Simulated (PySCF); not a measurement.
Isomers of C5H12Si, from PBE0-D3(BJ)/def2-SVP geometry optimisation, gas phase in PySCF 2.14.0. One conformer each, no zero-point energy, no frequencies.

Task: Which is lowest in electronic energy at this level?
A. `[CH3:1]/[CH:2]=[C:3](/[CH3:4])[CH2:5][SiH3:6]` with C2–C3–C5–Si6 88°: A = 3216, B = 1998, C = 1403 MHz, dipole 0.65 D
B. `[CH3:1][C@H:2]1[CH2:3][Si@H:4]([CH3:5])[CH2:6]1` with C1–C2–C3–Si4 99°, C2–C3–Si4–C5 134°, C3–Si4–C6–C2 -16°, C1–C2–C6–Si4 -99°: A = 6174, B = 1769, C = 1651 MHz, dipole 0.63 D
C. `[CH2:1]=[CH:2][CH2:3][CH2:4][CH2:5][SiH3:6]` with C1–C2–C3–C4 121°, C2–C3–C4–C5 179°, C3–C4–C5–Si6 178°: A = 11271, B = 856.8, C = 840.4 MHz, dipole 0.65 D

Result: B. That is `C[C@H]1C[Si@H](C)C1`, 12.7 kcal/mol below the next.

```tsv
SMILES	mapped SMILES	E (Eh)	relative (kcal/mol)	relative (kJ/mol)	dipole (D)
C[C@H]1C[Si@H](C)C1	[CH3:1][C@H:2]1[CH2:3][Si@H:4]([CH3:5])[CH2:6]1	-486.66184	0.0	0.0	0.63
C/C=C(/C)C[SiH3]	[CH3:1]/[CH:2]=[C:3](/[CH3:4])[CH2:5][SiH3:6]	-486.64156	12.7	53.2	0.65
C=CCCC[SiH3]	[CH2:1]=[CH:2][CH2:3][CH2:4][CH2:5][SiH3:6]	-486.62991	20.0	83.8	0.65
```

As drawn, the lowest has a four-membered ring, which the highest lacks; the highest has a C=C bond outside aromatic rings, which the lowest lacks.

Cost: 3 timed runs behind this (PBE0-D3(BJ)/def2-SVP geometry optimisation; inputs of 18 atoms) took 46 s to 1.9 min of wall time each, on one thread of Arm Neoverse V1 or Intel Xeon Platinum 8488C. The hosts were shared with other jobs.
